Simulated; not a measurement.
Species: neutral astatine. Configuration: [Xe] 4f14 5d10 6s1 6p5 7p1 (not the ground configuration). Calculated with a radial shooting solver on a logarithmic mesh with Libxc functionals: Dirac Kohn-Sham, BLYP, spin-unpolarised, spherical densities, point nucleus; open shells are shared between the two j in proportion to 2j + 1.

Unscreened Slater integrals over Kohn-Sham orbitals (cm^-1). Large and small components are both included. Empty in this configuration: 7s1/2.

F0(7p3/2,7p3/2): 22978
F2(7p3/2,7p3/2): 12426
F0(7p3/2,7p1/2): 24182
G2(7p3/2,7p1/2): 12625
F0(7p3/2,6p3/2): 29429
F2(7p3/2,6p3/2): 5525.2
G0(7p3/2,6p3/2): 1007.2
G2(7p3/2,6p3/2): 1334.7
F0(7p3/2,6p1/2): 29666
G2(7p3/2,6p1/2): 1396.9
F0(7p3/2,7s1/2): 26841
G1(7p3/2,7s1/2): 12560
F0(7p1/2,7p1/2): 25694
F0(7p1/2,6p3/2): 32783
G2(7p1/2,6p3/2): 1632.5
F0(7p1/2,6p1/2): 33072
G0(7p1/2,6p1/2): 1086.7
F0(7p1/2,7s1/2): 29220
G1(7p1/2,7s1/2): 16869
F0(6p3/2,6p3/2): 77569
F2(6p3/2,6p3/2): 41899
F0(6p3/2,6p1/2): 82159
G2(6p3/2,6p1/2): 42724
F0(6p3/2,7s1/2): 44019
G1(6p3/2,7s1/2): 5417.0
F0(6p1/2,6p1/2): 87974
F0(6p1/2,7s1/2): 44649
G1(6p1/2,7s1/2): 3349.5
F0(7s1/2,7s1/2): 35581

Cost: the calculation behind this took 0.28 s (wall time) on one thread (processor not recorded).
